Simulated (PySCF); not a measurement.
Work out the structure from these simulated measurements.

Formula: C10H14.

* Dipole: 0.36 D [PBE0/def2-SVPD]
* Triplet: lowest triplet excitation (Tamm–Dancoff): 3.99 eV [TDA PBE0/def2-SVPD]
* Rotational structure: rotational constants A, B, C: 2.277, 0.826, 0.666 GHz [PBE0-D3(BJ)/def2-SVP]
* Valence photoelectron: vertical ionisation energy: 8.49 eV [ΔSCF PBE0/def2-SVPD]
* UV, strongest line: among the 10 lowest singlet transitions: S4 at 6.62 eV (187 nm, f = 0.566) [TDDFT PBE0/def2-SVPD]
* Polarisability: 119.3 au [PBE0/def2-SVPD]
* 13C NMR: chemical shifts (computed TMS as zero) by class: 152.3 (2 C), 134.7 (1 C), 134.5 (1 C), 131.7 (2 C), 34.8 (2 C), 22.1 (2 C) ppm [GIAO B3LYP/pcSseg-1]

Electronic properties: PySCF, gas phase, density fitting. Levels stand in brackets. One conformer (not necessarily the lowest) at the PBE0-D3(BJ)/def2-SVP geometry, without solvent, vibrations or thermal averaging. NMR values are class means; diastereotopic atoms form classes of their own.

Question: What is the compound? Reason from the data.

Answer: Numbering: `[CH3:1][CH2:2][c:3]1[cH:4][cH:5][cH:6][c:7]([CH2:8][CH3:9])[cH:10]1`. Its formula, C10H14, gives 4 degrees of unsaturation: 1 ring and 3 π bonds in the structure found (Kekulé form). 10 carbons fall into 6 classes; from least to most shielded: substituted aromatic carbon [C3/C7] (152.3 ppm, 2 C), aromatic CH carbon [C5] (134.7 ppm), aromatic CH carbon [C10] (134.5 ppm), aromatic CH carbon [C4/C6] (131.7 ppm, 2 C), benzylic-type carbon [C2/C8] (34.8 ppm, 2 C), methyl carbon [C1/C9] (22.1 ppm, 2 C). The first electron is taken from the HOMO, whose largest Löwdin shares are 0.20 on each of 2 atoms of one kind (aromatic CH carbon) and 0.17 on each of 2 atoms of one kind (substituted aromatic carbon). The optimised geometry has point group C2 and is an asymmetric top. Structure: `c1(CC)cc(ccc1)CC` (m-diethylbenzene). Computed isomers that give other values at the same levels: `Cc1ccccc1C(C)C` (rotational constant A: 1.982 GHz; this holds for the one conformer computed); `C=CC1=C[C@H]2CC[C@@H]1CC2` (rotational constant A: 2.406 GHz; this holds for the one conformer computed); `C=C1C=C(CC)C=C1CC` (rotational constant A: 2.464 GHz; this holds for the one conformer computed). The assignments are read from this structure; whether some other isomer fits the data as well wasn't checked.

Conformer computed: `[CH3:1][CH2:2][c:3]1[cH:4][cH:5][cH:6][c:7]([CH2:8][CH3:9])[cH:10]1`: C1–C2–C3–C4 90°, C6–C7–C8–C9 91°.

Wall times with 24 atoms in the input: B3LYP/pcSseg-1 NMR shielding, 69 s; PBE0-D3(BJ)/def2-SVP geometry optimisation (4 runs), 2.5 to 4.2 min each; TDDFT PBE0/def2-SVPD, 5.4 min. They ran on one thread of Arm Neoverse V1 or Arm Neoverse V2 (where recorded). Each time covers all that its run computed. Some hosts were shared with other jobs, which can slow a run.
